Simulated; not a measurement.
C₁₂H₁₀N₂Zr⁻, that is ZrCp2(CN)2 with one electron more, relaxed as a doublet with UKS PBE-D4/def2-SVP, starting from the PBE-D4/def2-SVP geometry of the neutral singlet. Force threshold 0.03 eV/Å.

In the def2 sets Zr takes a core potential; there is no spin–orbit coupling. The highest occupied level of the relaxed charge -1 doublet lies above zero (up to 0.55 eV). By energy differences its removal costs 1.78 eV (each at its own geometry, to the charge 0 singlet, at PBE0-D4/def2-TZVP). The relaxation made no stability test and no search for a lower SCF solution. No other spin state of charge -1 was run.

Start:

Cartesian coordinates in Å:
```
Zr 0.3605 -0.0482 -0.1828
C -1.0109 1.6861 0.9887
C -0.4745 2.3199 -0.1691
C 0.9440 2.4015 -0.0106
C 1.2828 1.8185 1.2433
C 0.0758 1.3605 1.8569
H -2.0727 1.4932 1.1843
H -1.0419 2.6756 -1.0382
H 1.6460 2.8246 -0.7386
H 2.2917 1.7215 1.6593
H 0.0021 0.8620 2.8318
C -1.4304 -1.5316 0.7000
C -0.3158 -2.3900 0.4778
C -0.0633 -2.4286 -0.9266
C -1.0407 -1.6204 -1.5778
C -1.8778 -1.0500 -0.5740
H -1.8829 -1.3040 1.6731
H 0.2649 -2.9119 1.2471
H 0.7542 -2.9717 -1.4171
H -1.1182 -1.4512 -2.6575
H -2.7348 -0.3887 -0.7527
C 0.8599 0.4730 -2.3064
N 1.1554 0.7480 -3.4154
C 2.2188 -0.9128 0.7282
N 3.2076 -1.3756 1.1763
```

```csv
step,energy (eV),largest force component (eV/Å),SCF passes
1,-16840.6915,0.880,27
2,-16840.7950,0.494,30
3,-16840.8208,0.105,24
4,-16840.8225,0.031,23
5,-16840.8236,0.027,24
6,-16840.8252,0.082,24
7,-16840.8268,0.114,24
8,-16840.8283,0.088,24
9,-16840.8284,0.143,27
10,-16840.8317,0.149,24
11,-16840.8354,0.075,24
12,-16840.8376,0.054,24
13,-16840.8406,0.097,27
14,-16840.8426,0.078,23
15,-16840.8451,0.047,27
16,-16840.8464,0.059,27
17,-16840.8471,0.047,24
18 (rejected),-16840.8471,0.069,24
19,-16840.8475,0.014,24
20,-16840.8476,0.029,24
```

Force components are those of the run's own axes.

End:

```xyz
25

Zr    0.2552   -0.0222   -0.1738
C    -0.8741    1.5580    1.3418
C    -0.5933    2.3003    0.1462
C     0.8283    2.4511    0.0586
C     1.4171    1.8120    1.1817
C     0.3741    1.2521    1.9817
H    -1.8712    1.3143    1.7271
H    -1.3260    2.6928   -0.5692
H     1.3699    2.9294   -0.7653
H     2.4916    1.7106    1.3716
H     0.5093    0.6945    2.9167
C    -1.7696   -1.3116    0.3751
C    -0.6662   -2.1750    0.6886
C    -0.0351   -2.5312   -0.5461
C    -0.7339   -1.8961   -1.6070
C    -1.8076   -1.1335   -1.0493
H    -2.4895   -0.9031    1.0938
H    -0.3623   -2.5135    1.6864
H     0.8684   -3.1424   -0.6478
H    -0.4608   -1.9326   -2.6673
H    -2.5296   -0.5313   -1.6142
C     0.7656    0.6048   -2.3004
N     0.9385    0.9669   -3.4148
C     2.3273   -0.8654    0.2416
N     3.3741   -1.3290    0.5441
```

By distances, no bond broke or formed. The bond that changes most is Zr1–C2, from 2.50 to 2.46 Å (atoms count from 1).

The force fell under the threshold at step 5, but the optimiser went on and released 0.024 eV more. No frequencies were taken in this run, so the end may be a saddle point.

It took 62 s on 2 threads of AMD EPYC 7R13 on a shared host and a share (18 GiB) of an NVIDIA H100 80GB HBM3.
